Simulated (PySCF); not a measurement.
## Electron correlation in Fm⁶³⁺ (fermium, charge +63)

Starting occupation: [Kr] 4d1, 4d5/2 with m_j = +5/2. Calculation: PySCF 2.14, in an even-tempered Gaussian basis (15 s from 12 bohr⁻², ratio 2.8; 14 p from 15 bohr⁻², ratio 2.8; 9 d from 15 bohr⁻², ratio 2.8; 3 f from 54 bohr⁻², ratio 3); X2C-1e with screened-nucleus spin-orbit coupling, Gaussian nucleus. Frozen: [Ar] 3d10; 9 electrons correlated; the 88 highest virtual spinors left out.

MP2 pair energies summed by pair of shells (mhartree):

```json
{"pair": "4p3/2-4p3/2", "energy": "-88.99", "share (%)": "33.6"}
{"pair": "4p1/2-4p3/2", "energy": "-81.90", "share (%)": "30.9"}
{"pair": "4p1/2-4p1/2", "energy": "-22.10", "share (%)": "8.3"}
{"pair": "4d5/2-4p3/2", "energy": "-20.68", "share (%)": "7.8"}
{"pair": "4p3/2-4s1/2", "energy": "-16.01", "share (%)": "6.0"}
{"pair": "4p1/2-4s1/2", "energy": "-10.92", "share (%)": "4.1"}
{"pair": "4d5/2-4p1/2", "energy": "-10.57", "share (%)": "4.0"}
{"pair": "4s1/2-4s1/2", "energy": "-8.19", "share (%)": "3.1"}
{"pair": "4d5/2-4s1/2", "energy": "-5.65", "share (%)": "2.1"}
```

Total MP2 correlation energy: -265.00 mhartree.

At this charge the one-electron X2C treatment keeps the bare 1/r₁₂, with no two-electron picture change or Breit term. The effect here is smaller than on the frozen 1s shell.
